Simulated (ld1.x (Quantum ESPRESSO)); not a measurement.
## Debugging a pseudopotential input (U (Z = 92), ld1.x (Quantum ESPRESSO) 7.5)

Command:

```bash
ld1.x < U.in > U.out
```

Input:

```
&input
   title='U', zed=92., rel=1, dft='PBESOL', iswitch=3,
   config='[Rn] 5f3 6d1 7s2 7p0',
   nld=4, rlderiv=4.40, eminld=-2.0, emaxld=5.0, deld=0.02
 /
 &inputp
   pseudotype=2, tm=.true., lloc=1, rcloc=3.00,
   nlcc=.true., new_core_ps=.true., rcore=1.50,
   file_pseudopw='U.UPF', file_wfcaegen='ae.wfc', file_wfcncgen='nc.wfc', file_beta='beta', file_chi='chi'
 /
4
7S  1  0   2.00   0.00  3.65  3.65  0.0
7P  2  1   0.00   0.00  4.05  4.05  0.0
6D  3  2   1.00   0.00  2.55  2.55  0.0
5F  4  3   3.00   0.00  1.85  1.85  0.0
 &test
   configts(1)='5f3 6d1 7s2 7p0'
 /
```

This is an input that runs to its end, with one change: lloc set to 1 without reordering the list of waves. The unchanged file is no sound one. Note: ghost states, extra bound levels that the all-electron valence spectrum of the same l lacks: s at -19.3 eV, p at -1.42 eV. A true bound ghost makes a file unfit for plane-wave use.

Q: How does the run end?

A: The program refuses the input: "ld1_setup: mismatch between lloc and l of the wavefunction chosen for local potential".

```
Program LD1 v.7.5

 %%%%%%%%%%%%%%%%%%%%%%%%%%%%%%%%%%%%%%%%%%%%%%%%%%%%%%%%%%%%%%%%%%%%%%%%%%%%%%
     Error in routine ld1_setup (4):
     mismatch between lloc and l of the wavefunction chosen for local potential
 %%%%%%%%%%%%%%%%%%%%%%%%%%%%%%%%%%%%%%%%%%%%%%%%%%%%%%%%%%%%%%%%%%%%%%%%%%%%%%

     stopping ...
```
